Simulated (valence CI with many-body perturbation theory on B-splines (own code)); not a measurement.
Energy levels of Fl CIX

Level of theory: relativistic CI+MBPT: four valence electrons over a frozen Dirac-Fock core [He], radial functions for each j: 9 s, 9 p, 8 d, 6 f, 3 g, 1 h, with the one-electron correlation potential Σ1, the two-electron term Σ2, the three-electron term Σ3, Breit, model QED; selected CI, second order for the rest, scaled by the run's own slope (own B-spline code, finite nucleus).

The last digits are not significant, and no measured levels were compared; by estimate large intervals hold to a few tenths of a per cent, small ones and those within an open d or f shell to about a per cent. The start configuration was taken from a lighter ion of the sequence.

Levels 1 to 36 of 36, with energies above the lowest level, (2s^2 2p1/2^2) J=0. "Leading %" is the weight of the configuration and term that name the level; weights of strongly mixed levels are sums over their largest components and can fall short, so below about 35 % the name and the second component can differ from the true leading terms, or belong to a minority configuration. In the jj column 3d3/2^4 stands for four electrons in 3d with j = 3/2. Lifetimes count E1, E2, E3, M1 and M2 decay at the calculated energies, and are blank where another channel may lead or the interval is too uncertain; long ones can be off by a factor of two.

```tsv
No.	Configuration	Term	J	E (× 10³ cm⁻¹)	Leading %	Second component	Leading jj	Lifetime
1	2s²2p²	³P	0	0.00	67	33 % 2s²2p² ¹S	2s^2 2p1/2^2 (100 %)	
2	2s²2p²	³P	1	100210	100		2s^2 2p1/2 2p3/2 (100 %)	106 fs
3	2s²2p²	¹D	2	100270	66	34 % 2s²2p² ³P	2s^2 2p1/2 2p3/2 (100 %)	2.64 ps
4	2s2p³	³P°	2	104430	50	23 % 2s2p³ ⁵S°	2s 2p1/2^2 2p3/2 (100 %)	6.52 ps
5	2s2p³	¹P°	1	105810	33	28 % 2s2p³ ³D°	2s 2p1/2^2 2p3/2 (100 %)	637 as
6	2s²2p²	³P	2	201680	66	33 % 2s²2p² ¹D	2s^2 2p3/2^2 (99 %)	28.2 fs
7	2s²2p²	¹S	0	202690	66	33 % 2s²2p² ³P	2s^2 2p3/2^2 (99 %)	27.5 fs
8	2s2p³	⁵S°	2	204570	52	45 % 2s2p³ ³D°	2s 2p1/2 2p3/2^2 (100 %)	2.50 fs
9	2s2p³	³D°	3	204830	100		2s 2p1/2 2p3/2^2 (100 %)	2.65 fs
10	2s2p³	³P°	0	206200	100		2s 2p1/2 2p3/2^2 (100 %)	828 as
11	2s2p³	¹D°	2	206450	74	22 % 2s2p³ ³D°	2s 2p1/2 2p3/2^2 (100 %)	423 as
12	2s2p³	³S°	1	206490	45	36 % 2s2p³ ³D°	2s 2p1/2 2p3/2^2 (100 %)	460 as
13	2s2p³	³P°	1	206510	54	27 % 2s2p³ ¹P°	2s 2p1/2 2p3/2^2 (100 %)	685 as
14	2p⁴	³P	2	210960	66	33 % 2p⁴ ¹D	2p1/2^2 2p3/2^2 (99 %)	433 as
15	2p⁴	¹S	0	211980	66	33 % 2p⁴ ³P	2p1/2^2 2p3/2^2 (99 %)	419 as
16	2s²2p3s	³P°	0	260030	100		2s^2 2p1/2 3s (100 %)	405 as
17	2s²2p3s	³P°	1	260040	67	33 % 2s²2p3s ¹P°	2s^2 2p1/2 3s (100 %)	357 as
18	2s²2p3p	³D	1	261090	74	22 % 2s²2p3p ¹P	2s^2 2p1/2 3p1/2 (100 %)	25.3 fs
19	2s²2p3p	³P	0	262150	65	32 % 2s²2p3p ¹S	2s^2 2p1/2 3p1/2 (97 %)	9.47 fs
20	2s2p²3s	⁵P	1	264020	38	33 % 2s2p²3s ³S	2s 2p1/2^2 3s (100 %)	403 as
21	2s2p²3s	³P	0	264810	65	32 % 2s2p²3s ¹S	2s 2p1/2^2 3s (97 %)	428 as
22	2s2p²3p	³P°	1	265290	33	19 % 2s2p²3p ⁵D°	2s 2p1/2^2 3p1/2 (100 %)	228 as
23	2s2p²3p	³P°	0	265380	55	38 % 2s2p²3p ⁵D°	2s 2p1/2^2 3p1/2 (100 %)	20.2 fs
24	2s²2p3p	³D	2	291120	50	33 % 2s²2p3p ¹D	2s^2 2p1/2 3p3/2 (100 %)	4.29 fs
25	2s²2p3p	³P	1	291160	50	30 % 2s²2p3p ³S	2s^2 2p1/2 3p3/2 (100 %)	4.52 fs
26	2s²2p3d	³F°	2	292020	75	20 % 2s²2p3d ¹D°	2s^2 2p1/2 3d3/2 (100 %)	593 as
27	2s²2p3d	³D°	1	292230	50	33 % 2s²2p3d ¹P°	2s^2 2p1/2 3d3/2 (100 %)	65.0 as
28	2s2p²3p	³P°	2	295130	38	17 % 2s2p²3p ⁵P°	2s 2p1/2^2 3p3/2 (100 %)	4.32 fs
29	2s2p²3p	³D°	1	295280	28	22 % 2s2p²3p ¹P°	2s 2p1/2^2 3p3/2 (100 %)	674 as
30	2s2p²3d	³D	2	296060	30	16 % 2s2p²3d ³F	2s 2p1/2^2 3d3/2 (100 %)	533 as
31	2s2p²3d	³D	1	296060	49	32 % 2s2p²3d ⁵F	2s 2p1/2^2 3d3/2 (100 %)	617 as
32	2s²2p3d	³F°	3	297990	45	33 % 2s²2p3d ¹F°	2s^2 2p1/2 3d5/2 (100 %)	110 as
33	2s²2p3d	³P°	2	297990	48	35 % 2s²2p3d ³D°	2s^2 2p1/2 3d5/2 (100 %)	109 as
34	2s2p²3d	³D	3	301880	40	15 % 2s2p²3d ⁵D	2s 2p1/2^2 3d5/2 (100 %)	110 as
35	2s2p²3d	³D	2	302080	27	23 % 2s2p²3d ³F	2s 2p1/2^2 3d5/2 (100 %)	107 as
36	2s2p³	³P°	2	307180	50	22 % 2s2p³ ⁵S°	2s 2p3/2^3 (100 %)	840 as
```

Where two levels of one J and parity lie close, their mixing, g and order are uncertain.

The ionisation energy to 2s²2p ²P°1/2 of the next ion comes out as 55274 eV. All 36 levels together are meant to be complete up to 307900 × 10³ cm⁻¹.

Time and hardware: the calculation behind this took 15 s (wall time) on one thread of Arm Neoverse V2. The host was shared with other jobs.
